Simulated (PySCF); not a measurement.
Unrelated species, one level of theory. The calculation used TDDFT CAM-B3LYP/def2-SVPD, vertical, gas phase, core orbitals frozen in the response in PySCF 2.14.0, density-fitted response routines. Geometries: PBE0-D3(BJ)/def2-SVP; one conformer of each isolated species. Triplets are in the Tamm–Dancoff approximation. Atoms past krypton carry core potentials; spin–orbit coupling is left out.

**Question.** Rank by computed LUMO energy, lowest first.
A. `C[O+]([AlH3-])COC=O`
B. `COCCOCF`
C. `[SiH3]O[Si](C)(CC=C)C`
D. `[SiH3][Te][SiH3]`
E. `[SiH3]C[C@@H]1COCC[SiH2]1`
F. `[O+]#[C-]->[Ag][SiH3]`
G. `C[S+](C)[AlH3-]`
H. `Br[Te](Br)(Br)Br`

**Answer.** H (-3.32 eV), F (-1.46 eV), D (0.04 eV), A (0.17 eV), G (0.74 eV), C (0.96 eV), E (1.15 eV), B (1.36 eV).

| SMILES | LUMO (eV) | α (au) | S1 (eV) | f (S1) | T1 (eV) | first f ≥ 0.01 (nm) | S1 mainly |
| --- | --- | --- | --- | --- | --- | --- | --- |
| Br[Te](Br)(Br)Br | -3.32 | 147.6 | 2.87 | 0.003 | 2.56 | 305 | H→L (99%) |
| [O+]#[C-]->[Ag][SiH3] | -1.46 | 79.5 | 3.48 | 0.027 | 3.14 | 356 | H→L/L+1 (≥94%) |
| [SiH3][Te][SiH3] | 0.04 | 102.0 | 4.29 | 0.000 | 3.95 | 257 | H→L (94%) |
| C[O+]([AlH3-])COC=O | 0.17 | 80.1 | 5.85 | 0.001 | 5.30 | 175 | H-2→L (92%) |
| C[S+](C)[AlH3-] | 0.74 | 80.8 | 6.53 | 0.003 | 6.04 | 173 | H-2→L+1 (76%) |
| C=CC[Si](C)(C)O[SiH3] | 0.96 | 114.5 | 6.62 | 0.175 | 4.21 | 187 | H→L (65%) |
| [SiH3]C[C@@H]1COCC[SiH2]1 | 1.15 | 115.4 | 7.14 | 0.010 | 6.98 | 174 | H→L+1 (39%) |
| COCCOCF | 1.36 | 62.3 | 7.29 | 0.026 | 7.08 | 170 | H→L (79%) |

H and L stand for HOMO and LUMO. A slash joins orbitals within 0.01 eV of each other, whose weights are summed (≥ marks a lower bound).

- `Br[Te](Br)(Br)Br`: Löwdin shares by element: HOMO bromine 80% or more, tellurium 16%; LUMO bromine 54% or more, tellurium 41%.
- `[O+]#[C-]->[Ag][SiH3]`: for S1 the Löwdin share of silver is 36% in HOMO and 23% in LUMO+1.
- `[SiH3][Te][SiH3]`: Löwdin shares by element: HOMO tellurium 77%, silicon 18%; LUMO tellurium 54%, silicon 28% (atoms not listed hold the other 18%).
- `C[O+]([AlH3-])COC=O`: Löwdin shares by element: HOMO hydrogen 55% or more, aluminium 37%, oxygen 5% or more; LUMO oxygen 44% or more, carbon 40% or more, hydrogen 8% or more.
- `C[S+](C)[AlH3-]`: Löwdin shares by element: HOMO hydrogen 55% or more, aluminium 36%; LUMO sulfur 32%, carbon 20%, aluminium 14% (atoms not listed hold the other 34%).
- `C=CC[Si](C)(C)O[SiH3]`: Löwdin shares by element: HOMO carbon 70% or more, silicon 7% or more (atoms not listed hold the other 23%); LUMO silicon 23%, carbon 15% or more (atoms not listed hold the other 62%).
- `[SiH3]C[C@@H]1COCC[SiH2]1`: Löwdin shares by element: HOMO oxygen 41%, carbon 28% or more (atoms not listed hold the other 31%); LUMO silicon 36%, carbon 10% or more, hydrogen 7% or more (atoms not listed hold the other 47%).
- `COCCOCF`: Löwdin shares by element: HOMO oxygen 58% or more, carbon 21% or more, hydrogen 5% or more (atoms not listed hold the other 16%); LUMO carbon 37% or more, hydrogen 15% or more (atoms not listed hold the other 48%).

Cost: 8 timed runs behind this (TDDFT CAM-B3LYP/def2-SVPD; inputs of 5 to 22 atoms) took 29 s to 8.1 min of wall time each (median 4.4 min), on one thread of various AMD EPYC, Arm Neoverse and Intel Xeon processors (where recorded). Some hosts were shared, so the times are rough.
